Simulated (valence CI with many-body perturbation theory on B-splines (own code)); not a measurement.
**Rg VIII: calculated level list**

Computed by configuration interaction combined with many-body perturbation theory (CI+MBPT): four valence electrons over a frozen Dirac-Fock core [Rn] 5f14, a basis of 7 s, 7 p, 8 d, 6 f, 4 g, 1 h functions for each j, with the one-electron correlation potential Σ1, the two-electron term Σ2, the three-electron term Σ3, Breit, model QED; selected CI, second order for the rest, scaled by the run's own slope (own B-spline code, finite nucleus).

No measured levels were compared; by estimate terms of the open shell hold to 2 to 4 % of their energy, and close levels can change places; different configurations can be misplaced against each other by 1,000 to 8,000 cm⁻¹. The list stops below the first excitations out of the core. The start configuration was taken from a lighter ion of the sequence.

Levels 91 to 115 of 115, with energies above the lowest level, (6d3/2^4) J=0. "Leading %" is the weight of the configuration and term that name the level; weights of strongly mixed levels are sums over their largest components and can fall short. In the jj column 3d3/2^4 stands for four electrons in 3d with j = 3/2. Lifetimes count E1, E2, E3, M1 and M2 decay at the calculated energies, and are blank where another channel may lead or the interval is too uncertain; long ones can be off by a factor of two.

```csv
No.,Configuration,Term,J,E (eV),Leading %,Lifetime,Second component,g,Leading jj
91,6d²7s²,¹G,4,31.176,53,3.84 μs,42 % 6d²7s² ³F,1.109,6d3/2 6d5/2 7s^2 (89 %)
92,6d²7s²,³P,1,31.406,94,1.27 μs,,1.499,6d3/2 6d5/2 7s^2 (94 %)
93,6d³7p,³H°,4,31.708,27,204 ps,27 % 6d³7p ⁵G°,1.064,6d3/2 6d5/2^2 7p1/2 (93 %)
94,6d³7p,⁵F°,3,31.757,19,144 ps,15 % 6d³7p ⁵D°,1.135,6d3/2 6d5/2^2 7p1/2 (88 %)
95,6d³7p,³I°,5,32.293,31,192 ps,21 % 6d³7p ³G°,1.093,6d3/2 6d5/2^2 7p1/2 (93 %)
96,6d³7p,⁵D°,0,32.380,40,182 ps,34 % 6d³7p ³P°,,6d3/2 6d5/2^2 7p1/2 (94 %)
97,6d³7p,³D°,1,32.467,39,168 ps,34 % 6d³7p ⁵D°,1.039,6d3/2 6d5/2^2 7p1/2 (95 %)
98,6d³7p,³F°,2,32.537,30,195 ps,22 % 6d³7p ⁵D°,0.991,6d3/2 6d5/2^2 7p1/2 (92 %)
99,6d³7p,³H°,4,32.609,26,107 ps,26 % 6d³7p ⁵D°,1.141,6d3/2 6d5/2^2 7p1/2 (92 %)
100,6d³7p,³D°,2,33.060,22,130 ps,18 % 6d³7p ³P°,1.245,6d3/2 6d5/2^2 7p1/2 (78 %)
101,6d³7p,³I°,6,33.369,40,179 ps,31 % 6d³7p ³H°,1.061,6d3/2 6d5/2^2 7p1/2 (98 %)
102,6d³7p,⁵P°,1,33.418,25,94.2 ps,25 % 6d³7p ³D°,1.399,6d3/2 6d5/2^2 7p1/2 (90 %)
103,6d³7p,³G°,3,33.667,34,155 ps,21 % 6d³7p ³F°,1.050,6d3/2 6d5/2^2 7p1/2 (85 %)
104,6d³7p,³G°,5,33.801,52,99.5 ps,22 % 6d³7p ³H°,1.124,6d3/2 6d5/2^2 7p1/2 (96 %)
105,6d³7p,³F°,3,33.840,32,112 ps,18 % 6d³7p ¹F°,1.146,6d3/2 6d5/2^2 7p1/2 (82 %)
106,6d³7p,³P°,0,34.036,47,42.4 ps,45 % 6d³7p ⁵D°,,6d3/2^3 7p3/2 (95 %)
107,6d³7p,³P°,2,34.086,26,124 ps,12 % 6d³7p ³D°,1.202,6d3/2 6d5/2^2 7p1/2 (80 %)
108,6d³7p,³G°,4,34.222,33,133 ps,25 % 6d³7p ¹G°,1.070,6d3/2 6d5/2^2 7p1/2 (92 %)
109,6d³7p,⁵D°,1,34.452,29,45.9 ps,17 % 6d³7p ⁵F°,0.959,6d3/2^3 7p3/2 (87 %)
110,6d²7s²,³F,4,34.490,54,5.15 μs,42 % 6d²7s² ¹G,1.140,6d5/2^2 7s^2 (90 %)
111,6d³7p,³D°,3,34.508,34,74.1 ps,19 % 6d³7p ³F°,1.110,6d3/2 6d5/2^2 7p1/2 (53 %)
112,6d³7p,¹F°,3,34.725,23,52.5 ps,14 % 6d³7p ³G°,1.069,6d3/2^3 7p3/2 (55 %)
113,6d³7p,³D°,2,34.870,24,48.1 ps,20 % 6d³7p ⁵F°,1.037,6d3/2^3 7p3/2 (84 %)
114,6d²7s7p,⁵G°,2,35.164,55,361 ps,24 % 6d²7s7p ³F°,0.553,6d3/2^2 7s 7p1/2 (81 %)
115,6d²7s²,³P,2,35.444,46,2.71 μs,44 % 6d²7s² ¹D,1.228,6d5/2^2 7s^2 (94 %)
```

Where two levels of one J and parity lie close, their mixing, g and order are uncertain.

Timing: the calculation behind this took 4.1 min of wall time on one thread of Arm Neoverse V1. The host was shared with other jobs, which can slow a run.
